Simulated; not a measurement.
Results of a calculation; reference values are marked as such.
Question: These are the eigenvalues of the occupied orbitals of an atom or ion with whole-number occupations (eV). Code: a radial shooting solver on a logarithmic mesh with Libxc functionals. Model: non-relativistic Kohn-Sham, TPSS, spin-polarised, spherical densities, point nucleus; meta-GGA in the generalised Kohn-Sham scheme.

| orbital | eigenvalue |
|---|---|
| 1s down | -85115.09 |
| 1s up | -85115.07 |
| 2s up | -16086.57 |
| 2s down | -16079.55 |
| 2p up | -15574.84 |
| 2p down | -15569.63 |
| 3s up | -5334.341 |
| 3s down | -5331.880 |
| 3p up | -5096.783 |
| 3p down | -5093.839 |
| 3d up | -4661.080 |
| 3d down | -4655.441 |
| 4s up | -2464.556 |
| 4s down | -2448.617 |
| 4p up | -2357.237 |
| 4p down | -2341.065 |
| 4d up | -2166.132 |

Which element is it, and in what charge state? The configuration may be excited. Open shells, if any, are filled with parallel spins first.

Answer: Z = 84, polonium, charge +43: Po43+ in [Kr] 4d5. The list shows which subshells hold electrons but not how many an open one holds; the 1s level, -3127.9 hartree, gives Z - s = 79.1 by -(Z - s)^2/2, which with screening narrows Z to a few neighbours, and the depths of the outer levels then fix element, charge and occupations together.

Timing: the calculation behind this needed 0.11 s on one thread (processor not recorded).
